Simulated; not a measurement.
Values are calculated unless marked as measured or tabulated.
The rutherfordium ion Rf30+, configuration [Xe] 4f14 5d6 (the NIST ground configuration).

Code: a radial shooting solver on a logarithmic mesh with Libxc functionals. Model: Dirac Kohn-Sham, PBEsol, spin-unpolarised, spherical densities, point nucleus; open shells fill j = l - 1/2 first.

Energy parts (eV):
| part | energy |
|---|---|
| total | -1044792.55 |
| kinetic | 1405375.44 |
| electron-nucleus | -2748764.30 |
| Hartree | 313867.21 |
| exchange-correlation | -15270.90 |

Orbitals (lengths in bohr, moments of r in powers of bohr):
orbital  occ.  eigenvalue (eV)       <r^4>
1s1/2       2        -158608.0   9.762e-08
2s1/2       2        -31817.50  0.00001236
2p1/2       2        -30796.75   6.783e-06
2p3/2       4        -23590.12  0.00001647
3s1/2       2        -8970.450   0.0004399
3p1/2       2        -8513.462   0.0003649
3p3/2       4        -6797.297   0.0006918
3d3/2       4        -6123.380   0.0004232
3d5/2       6        -5805.415   0.0005021
4s1/2       2        -3051.844    0.008312
4p1/2       2        -2840.217    0.008199
4p3/2       4        -2360.206     0.01423
4d3/2       4        -2040.248     0.01375
4d5/2       6        -1956.792     0.01579
4f5/2       6        -1537.372     0.01337
4f7/2       8        -1513.276     0.01424
5s1/2       2        -1319.139      0.1106
5p1/2       2        -1226.879      0.1207
5p3/2       4        -1080.028      0.1902
5d3/2       4        -942.8129      0.2269
5d5/2       2        -917.9862      0.2521
6s1/2       0        -728.6464      0.9284
6p1/2       0        -685.8645       1.046
6p3/2       0        -625.5621       1.495

The highest occupied level is 5d5/2 at -917.99 eV. Summed over all electrons, <r^2> = 8.421 bohr^2, which gives a Langevin (diamagnetic) susceptibility term of -6.67 x 10^-6 cm^3/mol. For comparison, the ionisation energy in NIST's Atomic Spectra Database is 936 eV (theoretical). In exact Kohn-Sham theory the highest level is minus the ionisation energy, but local and semilocal functionals leave it too shallow, through self-interaction and a potential that decays too fast; potentials with the right tail come closer.

Beside tabulated values, note that spin-unpolarised runs miss the spin-polarisation part of the exchange energy of open shells.

Time and hardware: the calculation behind this took 0.22 s of wall time on one thread (processor not recorded).
